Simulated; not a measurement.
Reactions of `CBI`.

Calculated with an electronic-structure code (gas phase, PBE0-D4/def2-TZVP geometries, no zero-point term in ΔE). CCSD(T)/CBS adds triple-zeta CCSD(T) − MP2 to the extrapolated MP2 energy (def2 sets, frozen cores). This one scheme is used for every species, atoms too. Functionals use def2-TZVPP. No spin–orbit coupling; open shells (•) take unrestricted orbitals. Elements past krypton have def2 core potentials. For Cd, I outer-core shells are correlated without core-valence functions, so the limit isn't a true one: a few kJ/mol of doubt a bond, and 10 to 20 or more in all where bonds break to atoms. One conformer a species, not always the lowest. Close contacts that the SMILES don't draw, and that count in the energies: I···B 2.50 Å in `BCI`; S···B 2.17 Å in `CBC(F)S`.

```tsv
reaction	B2PLYP (kJ/mol)	HF/CBS(def2) (kJ/mol)	PBE-D4 (kJ/mol)	ωB97X-V (kJ/mol)	CCSD(T)/CBS(def2) (kJ/mol)
`CBI` + `O[SiH2][SiH3]` → `CBO[SiH2][SiH3]` + HI	-63	-72	-57	-67	-59
`CBI` + `BCC(C)=O` → `CBC(C)=O` + `BCI`	85	115	72	93	84
`CBI` + H• → `C[B]I`• + H₂	-7	11	-8	3	-5
`CBI` + `FC([SiH3])S` → `CBC(F)S` + `[SiH3]I`	-32	-21	-43	-34	-34
`CBI` + `[F][Cd][SH]` → `BI` + `C[S][Cd][F]`	79	80	79	80	81
`CBI` + `C=CCC#CC` → `CBCC#CC` + `C=CI`	83	104	72	83	83
`CBI` + `C=C(F)I` → `C=C(F)BC` + I₂	-6	-30	-4	-7	-7
`CBI` + H–F → `CBF` + HI	-80	-95	-69	-81	-65
`CBI` + NH₃ → `CBN` + HI	-65	-66	-61	-65	-57
`CBI` + `FCO[SiH2][SiH3]` → `FCBI` + `CO[SiH2][SiH3]`	56	56	57	57	57
```

Largest T1 diagnostic: 0.017, for `CBC(C)=O`.

Wall times of runs on species here (2 to 15 atoms): PBE0-D4/def2-TZVPP single point (28 runs), 0.05 to 5.5 s each; wB97X-V/def2-TZVPP single point (28 runs), 0.15 to 13 s each; PBE0-D4/def2-TZVP relaxation (28 runs), 0.15 s to 3.9 min each; PBE0-D4/def2-TZVP vibrational analysis (23 runs), 0.15 s to 4.1 min each. They ran on 2 to 4 threads of various AMD EPYC, Arm Neoverse and Intel Xeon processors (where recorded). Some hosts were shared, so the times are rough. The program was a development build.
